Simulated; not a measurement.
Np3+, 90 electrons, occupied as [Rn] 5f4. All-electron calculation, non-relativistic Kohn-Sham, PBE, spin-unpolarised, spherical densities, point nucleus; relativity is left out, which matters for an element this heavy. Program: a radial shooting solver on a logarithmic mesh with Libxc functionals.

Unscreened Slater integrals over Kohn-Sham orbitals (eV).

\begin{tabular}{lr}
integral & value \\ \hline
F0(5f,5f) & 20.125 \\
F2(5f,5f) & 10.061 \\
F4(5f,5f) & 6.5737 \\
F6(5f,5f) & 4.8259 \\
F0(5f,6p) & 15.360 \\
F2(5f,6p) & 6.5857 \\
G2(5f,6p) & 3.9691 \\
G4(5f,6p) & 3.0002 \\
F0(5f,6s) & 16.564 \\
G3(5f,6s) & 4.2334 \\
F0(5f,5d) & 23.279 \\
F2(5f,5d) & 11.218 \\
F4(5f,5d) & 7.2694 \\
G1(5f,5d) & 13.457 \\
G3(5f,5d) & 8.3322 \\
G5(5f,5d) & 5.9496 \\
F0(6p,6p) & 13.420 \\
F2(6p,6p) & 7.3989 \\
F0(6p,6s) & 14.086 \\
G1(6p,6s) & 9.7221 \\
F0(6p,5d) & 16.430 \\
F2(6p,5d) & 5.2160 \\
G1(6p,5d) & 1.3556 \\
G3(6p,5d) & 1.3512 \\
F0(6s,6s) & 14.899 \\
F0(6s,5d) & 17.943 \\
G2(6s,5d) & 1.9492 \\
F0(5d,5d) & 28.471 \\
F2(5d,5d) & 15.129 \\
F4(5d,5d) & 10.323 \\
\end{tabular}

Derived for the open shells (J is the average intra-shell exchange parameter used in DFT+U). 5f: F4/F2 = 0.653, F6/F2 = 0.480, J = (286 F2 + 195 F4 + 250 F6)/6435 = 0.8339 eV.

Timing: the run behind this needed 0.15 s of wall time on one thread (processor not recorded).
